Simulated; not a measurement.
Species: CHBr$_{2}$Cl, charge 0, singlet. CHBr2Cl (dibromo(chloro)methane, SMILES C(Cl)(Br)Br).
B3LYP-D3(BJ)/def2-TZVP minimum from the program:
```
C
H 1 1.0802
Cl 1 1.7641 2 108.47
Br 1 1.9492 2 106.59 3 -120.38
Br 1 1.9492 2 106.59 3 120.38
```
Charge 0, spin multiplicity 1.

Quantity: atomisation energy (electronic, to ground-state atoms), in kJ/mol. UHF or UKS for unpaired electrons; spin-orbit terms are left out. Correlated methods leave the cores frozen (noble-gas shells, and filled d and f shells in the p block). No relativity. CBS(X,Y): correlation extrapolated as X^-3, Hartree-Fock from the larger set. A bracket is a step between two methods taken in the basis named. For partners of very few electrons the exact lower level stands in for a higher one. Spin-orbit terms, left out, reach several kcal/mol for Br and I, and more for heavier atoms.

CCSD(T)/CBS(def2-TZVPP,def2-QZVPP) + [CCSDT(Q) - CCSD(T)]/def2-SVP gives 1336.5 kJ/mol.

Problem. What does PBE/def2-TZVPD give here, and how do the other levels compare?

Solution. PBE gives 1398.9 kJ/mol, 62.4 kJ/mol above it. Differences of the others: r2SCAN/def2-TZVPD 18.5; PBE0/def2-TZVPD 13.2; wB97M-V/def2-TZVPD -5.5; CCSD(T)/CBS(def2-TZVPP,def2-QZVPP) -1.8 kJ/mol. Nearer than PBE: r2SCAN/def2-TZVPD, PBE0/def2-TZVPD, wB97M-V/def2-TZVPD, CCSD(T)/CBS(def2-TZVPP,def2-QZVPP).
